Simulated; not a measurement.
PBE exchange is replaced step by step with exact exchange (0 % is PBE, 25 % PBE0; no dispersion term), basis def2-TZVP. System: AlH2(iPr) (C3H9Al). Total charge 0; singlet. Geometry: r2SCAN-D4/def2-SVP.

Geometry of the singlet:

Cartesian coordinates in Å:
```
Al -1.4522 -0.0816 -1.2382
H -2.6337 -1.1318 -1.0236
H -1.3691 0.7360 -2.6054
C -0.1542 0.2553 0.2126
C 1.1680 0.8764 -0.2595
C 0.0827 -0.9552 1.1277
H -0.6801 1.0263 0.8226
H 1.0133 1.7824 -0.8683
H 1.7514 0.1691 -0.8751
H 1.8117 1.1580 0.5945
H 0.7145 -0.6892 1.9956
H -0.8574 -1.3757 1.5212
H 0.6052 -1.7701 0.5959
```

```json
{"exact exchange (%)": "0", "HOMO (eV)": "-5.99", "LUMO (eV)": "-2.15", "gap (eV)": "3.84"}
{"exact exchange (%)": "5", "HOMO (eV)": "-6.23", "LUMO (eV)": "-1.99", "gap (eV)": "4.23"}
{"exact exchange (%)": "10", "HOMO (eV)": "-6.46", "LUMO (eV)": "-1.84", "gap (eV)": "4.63"}
{"exact exchange (%)": "15", "HOMO (eV)": "-6.70", "LUMO (eV)": "-1.68", "gap (eV)": "5.02"}
{"exact exchange (%)": "25", "HOMO (eV)": "-7.19", "LUMO (eV)": "-1.37", "gap (eV)": "5.81"}
{"exact exchange (%)": "50", "HOMO (eV)": "-8.42", "LUMO (eV)": "-0.62", "gap (eV)": "7.80"}
```

(1) Estimate the row for 35 %.

Results:

(1) 
```
exact exchange (%)  HOMO (eV)  LUMO (eV)  gap (eV)
                35      -7.67      -1.07      6.61
```

Time and hardware: 7 timed runs behind this (inputs of 13 atoms) took 0.95 to 1 s of wall time each (median 1 s), on 4 threads of Intel Xeon 6975P-C. Launch command: `dft run in.yaml --threads 4 --pin off --events-out ev --progress --plain --max-ram 3916MiB`. The hosts were shared with other jobs. The program was a development build.
